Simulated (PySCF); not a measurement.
Isomers of C5H7NO2Si.

All values: wB97X-D/def2-SVPD (PySCF) at GFN2-xTB geometries, gas phase, one conformer each. Core orbitals are frozen in the response; Δα² is half the sum of the squared differences of the principal polarisabilities.

Question: Rank by dipole moment, lowest first.
A. `[CH2:1]=[N:2][C:3]1=[CH:4][CH2:5][O:6][C:7](=[O:8])[SiH2:9]1` with C1–N2–C3–C4 -68°, C3–C4–C5–O6 -49°, C4–C5–O6–C7 52°, C5–O6–C7–O8 176°, O6–C7–Si9–C3 -30°
B. `[CH2:1]=[N:2][C:3]1=[CH:4][SiH2:5][O:6][C:7](=[O:8])[CH2:9]1` with C1–N2–C3–C4 54°, C3–C4–Si5–O6 -19°, C4–Si5–O6–C7 16°, Si5–O6–C7–O8 -168°, O6–C7–C9–C3 -45°
C. `[CH3:1][O:2][C@@H:3]([C:4]#[N:5])[SiH2:6][CH:7]=[C:8]=[O:9]` with C1–O2–C3–C4 71°, O2–C3–Si6–C7 62°, C3–Si6–C7–C8 -13°

Answer: C (3.10 D), A (4.45 D), B (5.84 D).

Question: Rank by HOMO–LUMO gap, lowest first.
A. `[CH2:1]=[N:2][C:3]1=[CH:4][CH2:5][O:6][C:7](=[O:8])[SiH2:9]1` with C1–N2–C3–C4 -68°, C3–C4–C5–O6 -49°, C4–C5–O6–C7 52°, C5–O6–C7–O8 176°, O6–C7–Si9–C3 -30°
B. `[CH3:1][O:2][C@@H:3]([C:4]#[N:5])[SiH2:6][CH:7]=[C:8]=[O:9]` with C1–O2–C3–C4 71°, O2–C3–Si6–C7 62°, C3–Si6–C7–C8 -13°
C. `[CH2:1]=[N:2][C:3]1=[CH:4][SiH2:5][O:6][C:7](=[O:8])[CH2:9]1` with C1–N2–C3–C4 54°, C3–C4–Si5–O6 -19°, C4–Si5–O6–C7 16°, Si5–O6–C7–O8 -168°, O6–C7–C9–C3 -45°
D. `C[C@@H]1[SiH2]Oc2conc21`

Answer: C (9.09 eV), A (9.41 eV), B (9.90 eV), D (10.07 eV).

Question: Rank by HOMO energy, highest first.
A. `[CH2:1]=[N:2][C:3]1=[CH:4][CH2:5][O:6][C:7](=[O:8])[SiH2:9]1` with C1–N2–C3–C4 -68°, C3–C4–C5–O6 -49°, C4–C5–O6–C7 52°, C5–O6–C7–O8 176°, O6–C7–Si9–C3 -30°
B. `[CH3:1][O:2][C@@H:3]([C:4]#[N:5])[SiH2:6][CH:7]=[C:8]=[O:9]` with C1–O2–C3–C4 71°, O2–C3–Si6–C7 62°, C3–Si6–C7–C8 -13°
C. `[CH2:1]=[N:2][C:3]1=[CH:4][SiH2:5][O:6][C:7](=[O:8])[CH2:9]1` with C1–N2–C3–C4 54°, C3–C4–Si5–O6 -19°, C4–Si5–O6–C7 16°, Si5–O6–C7–O8 -168°, O6–C7–C9–C3 -45°

Answer: A (-8.87 eV), C (-9.04 eV), B (-9.35 eV).

All values together:

```tsv
SMILES	μ (D)	HOMO (eV)	LUMO (eV)	α (Å³)	Δα (Å³)
C=NC1=C[SiH2]OC(=O)C1	5.84	-9.04	0.04	14.24	6.77
C=NC1=CCOC(=O)[SiH2]1	4.45	-8.87	0.54	14.51	4.87
C[C@@H]1[SiH2]Oc2conc21	3.11	-8.80	1.26	13.11	5.08
CO[C@@H](C#N)[SiH2]C=C=O	3.10	-9.35	0.55	13.87	5.34
C=Cc1nocc1O[SiH3]	3.25	-8.90	0.48	14.41	7.95
```

Conformers: `[CH2:1]=[N:2][C:3]1=[CH:4][SiH2:5][O:6][C:7](=[O:8])[CH2:9]1` with C1–N2–C3–C4 54°, C3–C4–Si5–O6 -19°, C4–Si5–O6–C7 16°, Si5–O6–C7–O8 -168°, O6–C7–C9–C3 -45°; `[CH2:1]=[N:2][C:3]1=[CH:4][CH2:5][O:6][C:7](=[O:8])[SiH2:9]1` with C1–N2–C3–C4 -68°, C3–C4–C5–O6 -49°, C4–C5–O6–C7 52°, C5–O6–C7–O8 176°, O6–C7–Si9–C3 -30°; `[CH3:1][O:2][C@@H:3]([C:4]#[N:5])[SiH2:6][CH:7]=[C:8]=[O:9]` with C1–O2–C3–C4 71°, O2–C3–Si6–C7 62°, C3–Si6–C7–C8 -13°; `[CH2:1]=[CH:2][c:3]1[n:4][o:5][cH:6][c:7]1[O:8][SiH3:9]` with C1–C2–C3–N4 0°, C6–C7–O8–Si9 0°.

Timing: 5 timed runs behind this (TDDFT wB97X-D/def2-SVPD; inputs of 16 atoms) needed 70 s to 2.1 min of wall time each (median 2 min), on one thread of Arm Neoverse N1 or Arm Neoverse V2. The hosts were shared with other jobs, which can slow a run.
